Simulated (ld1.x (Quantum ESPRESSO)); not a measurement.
**Pseudopotential generation for Np: PAW, PBE, fully relativistic.**

ld1.x (Quantum ESPRESSO) 7.5 was run on this input:

```
&input
   title='Np', zed=93., rel=2, dft='PBE', iswitch=3,
   config='[Rn] 5f3 6d2 7s2 7p0', rel_dist='average',
   nld=7, rlderiv=4.05, eminld=-3.0, emaxld=5.0, deld=0.02
 /
 &inputp
   pseudotype=3, lpaw=.true., tm=.true., lloc=-1, rcloc=2.10,
   nlcc=.true., rcore=0.90,
   which_augfun='PSQ', rmatch_augfun_nc=.true.,
   file_pseudopw='Np.UPF', file_wfcaegen='ae.wfc', file_wfcncgen='nc.wfc', file_beta='beta', file_chi='chi', file_wfcusgen='us.wfc'
 /
8
7S  1  0   2.00   0.00  2.55  2.85  0.0
7S  1  0   0.00   2.45  2.55  2.85  0.0
7P  2  1   0.00   0.00  2.90  3.75  0.0
7P  2  1   0.00   0.20  2.90  3.75  0.0
6D  3  2   2.00   0.00  3.40  3.60  0.0
6D  3  2   0.00   2.65  3.40  3.60  0.0
5F  4  3   3.00   0.00  1.45  1.75  0.0
5F  4  3   0.00   1.45  1.45  1.75  0.0
 &test
   configts(1)='5f3 6d2 7s2 7p0'
 /
```

Command:

```bash
ld1.x < Np.in > Np.out
```

The program printed (shortened: banner, matrices, multipoles, cross overlaps and the repeated all-electron block are left out):

```
[... start of the log left out ...]
      Wfc-us  6D rcutus= 3.642  Estimated cut-off energy=     8.76 Ry
      Wfc-us  6D rcutus= 3.642  Estimated cut-off energy=    10.03 Ry
      Wfc-us  6D rcutus= 3.642  Estimated cut-off energy=     9.78 Ry
      Wfc-us  5F rcutus= 1.764  Estimated cut-off energy=    51.20 Ry
      Wfc-us  5F rcutus= 1.764  Estimated cut-off energy=    51.09 Ry
      Wfc-us  5F rcutus= 1.764  Estimated cut-off energy=    81.84 Ry
      Wfc-us  5F rcutus= 1.764  Estimated cut-off energy=    80.22 Ry

     Required augmentation: PSQ   radius:    3.750000

     Q pseudized with Bessel functions
     Expected ecutrho=     274.6531 due to l1=  3   l2=  3

     Estimated PAW energy = -987.348958 Ryd

     ------------------- End of pseudopotential generation -------------------

 classical turning point too close to mesh           7           0          -1
 classical turning point too close to mesh           7           1           1
 classical turning point too close to mesh           7           1          -2
     Computing logarithmic derivative in   4.04981

       Warning: n=1, l=0 expected 0 nodes, found 1
       Setting wfc to zero for this iteration
       (This warning will only be printed once per wavefunction)

       Zero norm: self consistency problem; state:  5 (l=  0, j=0.5)

 %%%%%%%%%%%%%%%%%%%%%%%%%%%%%%%%%%%%%%%%%%%%%%%%%%%%%%%%%%%%%%%%%%%%%%%%%%%%%%
     Error in routine new_paw_hamiltonian (1):
     negative rho
 %%%%%%%%%%%%%%%%%%%%%%%%%%%%%%%%%%%%%%%%%%%%%%%%%%%%%%%%%%%%%%%%%%%%%%%%%%%%%%

     stopping ...
```

The run stopped because the pseudo-density turned negative during the self-consistent test, most likely because a state had been found with a wrong node count and its wave set to zero before.

The run took about 1.2 s on one core of a shared server CPU.
